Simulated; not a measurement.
Coulomb parameter of the 5f shell of the curium ion Cm2+ in the model configuration [Rn] 5f7 7s1, as a second difference U = [E(n + 0.5) + E(n - 0.5) - 2 E(n)] / (0.5)^2 with all orbitals relaxed. "Bare": the charge of the atom changes with n. "Screened": the 7s shell takes up the change at fixed total charge, which measures U(5f,5f) + U(7s,7s) - 2 U(5f,7s). Calculated with a radial shooting solver on a logarithmic mesh with Libxc functionals: scalar-relativistic Kohn-Sham, SCAN, spin-unpolarised, spherical densities, finite nucleus; meta-GGA in the generalised Kohn-Sham scheme; Fermi nuclear charge, rms radius 5.8153 fm.

start: configuration [Rn] 5f7 7s1; E - E(n) (eV) 0.000
bare +0.5: configuration [Rn] 5f7.5 7s1; E - E(n) (eV) -9.485
bare -0.5: configuration [Rn] 5f6.5 7s1; E - E(n) (eV) 12.933
screened +0.5: configuration [Rn] 5f7.5 7s0.5; E - E(n) (eV) -2.396
screened -0.5: configuration [Rn] 5f6.5 7s1.5; E - E(n) (eV) 3.302

U(bare) = 13.792 eV, U(screened by 7s) = 3.626 eV, against the Slater integral F0(5f,5f) = 20.537 eV with frozen orbitals.

Timing: 5 timed runs behind this needed 0.18 to 0.98 s of wall time each (median 0.68 s), on one thread (processor not recorded).
